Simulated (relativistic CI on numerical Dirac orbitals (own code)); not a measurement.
# Level scheme of Cn LXVIII

Computed by Dirac-Coulomb-Breit CI, KLI orbitals optimised for each configuration, a model potential for QED, unscaled Slater integrals (own radial code, finite nucleus).

Configuration list (outside the closed core [Ar] 3d10): 4s2.4p6.4d9, 4s2.4p6.4d8.4f, 4s2.4p5.4d10, 4s2.4p5.4d9.4f, 4s.4p6.4d10, 4s.4p6.4d9.4f, 4s2.4p6.4d8.5s, 4s2.4p6.4d7.4f.5s, 4s2.4p6.4d8.5p, 4s2.4p5.4d9.5s, 4s2.4p6.4d8.5f, 4s2.4p6.4d7.5s.5p, 4p6.4d10.4f, 4s2.4p5.4d9.5d, 4s2.4p6.4d8.6p, 4p6.4d10.5p, 4p6.4d9.4f2, 4p6.4d8.4f3, 4p5.4d10.4f2, 4p5.4d9.4f3, 4p6.4d8.4f2.5s, 4s2.4p6.4d7.5s2, 4s2.4p6.4d6.4f.5s2, 4s2.4p5.4d7.4f.5s2, 4s.4p6.4d7.4f.5s2, 4p6.4d10.5s, 4p5.4d10.4f.5s. Double excitations out of closed p, d and f shells are left out; levels of such configurations are missing from the list, as are those of other unlisted configurations, and high levels can miss mixing partners. These lack a partner that the ground configuration has and come out too high: 4s2.4p6.4d8.5p, 4s2.4p5.4d9.5s, 4s2.4p6.4d8.5f, 4s2.4p5.4d9.5d, 4s2.4p6.4d8.6p.

The lowest level is 4s2.4p6.4d9 2D_5/2, with 100 % of that term; Hund's rules for 4s2.4p6.4d9 give 2D with J = 5/2, in agreement.

```tsv
No.	Configuration	Term	J	E (10³ cm⁻¹)	%	Next component (%)	Landé g
1	4s2.4p6.4d9	2D	5/2	0.0	100		1.188
2	4s2.4p6.4d9	2D	3/2	1222.1	100		0.786
3	4d8(1D).4f	2F°	5/2	3025.8	29	26 4D°	1.131
4	4d8(3F).4f	4P°	3/2	3050.4	35	20 4D°	1.479
5	4d8(3F).4f	4F°	7/2	3061.2	36	23 2G°	1.123
6	4d8(3F).4f	2I°	13/2	3082.0	46	31 4I°	1.058
7	4d8(3F).4f	4G°	9/2	3101.4	32	24 2H°	1.082
8	4d8(1D).4f	2F°	5/2	3110.8	38	20 4F°	1.074
9	4d8(3F).4f	4H°	11/2	3120.9	34	31 2H°	1.081
10	4d8(1D).4f	2G°	7/2	3154.7	34	23 4F°	1.055
11	4d8(1D).4f	2D°	3/2	3164.5	47	25 4D°	0.901
12	4d8(1D).4f	2H°	9/2	3190.2	37	27 2G°	1.023
13	4d8(1D).4f	2P°	1/2	3198.3	50	46 4D°	0.400
14	4d8(1S).4f	2F°	5/2	3301.0	55	23 4G°	0.874
15	4d8(3F).4f	4I°	15/2	3434.9	82	18 2K°	1.164
16	4d8(3F).4f	2P°	1/2	3443.4	46	32 2S°	1.298
17	4d8(3F).4f	2G°	9/2	3449.3	54	32 4F°	1.156
18	4d8(3F).4f	4H°	13/2	3470.4	67	29 2I°	1.167
19	4d8(3F).4f	2F°	7/2	3500.1	50	24 4D°	1.150
20	4d8(1D).4f	2H°	11/2	3503.1	47	46 4G°	1.155
21	4d8(1D).4f	2P°	3/2	3541.1	39	28 2D°	1.190
22	4d8(1D).4f	2G°	9/2	3561.9	47	37 4F°	1.153
23	4d8(1D).4f	2D°	5/2	3591.7	49	26 2F°	1.129
24	4d8(3F).4f	4G°	11/2	3595.4	50	41 2H°	1.157
25	4d8(3P).4f	2D°	3/2	3630.0	38	34 2P°	1.158
26	4d8(1S).4f	2F°	7/2	3697.9	54	21 4D°	1.140
27	4d8(1G).4f	2F°	5/2	3723.3	26	26 2D°	1.140
28	4d8(1D).4f	2F°	7/2	3726.8	30	22 4F°	1.103
29	4s2.4p5.4d10	2P°	3/2	4005.8	68	12 4s2.4p6.4d8.4f 2P°	1.340
30	4d8(3P).4f	4F°	3/2	4217.0	74	12 2D°	0.564
```

Energies count from the lowest computed level; ° marks odd parity. Percentages are summed over parent terms; the parents shown are those of the largest component, closed shells are left out there.

The mean weight of the leading LS term, summed over parents, in these 30 levels is 50 %, and that of the leading jj configuration (from the same eigenvectors) 97 %, so jj coupling describes them better and the LS labels are nominal.

At this charge energies of transitions that change n are usually good to better than 1 %, and those within a shell (Δn = 0) to a few per cent.

LS names give the leading component of a level, which can be under half, so a name can repeat, a term be missing and a line seem to break the LS rules.

Run time: the calculation behind this took 10 s on one thread of Arm Neoverse V1. The host was shared with other jobs.
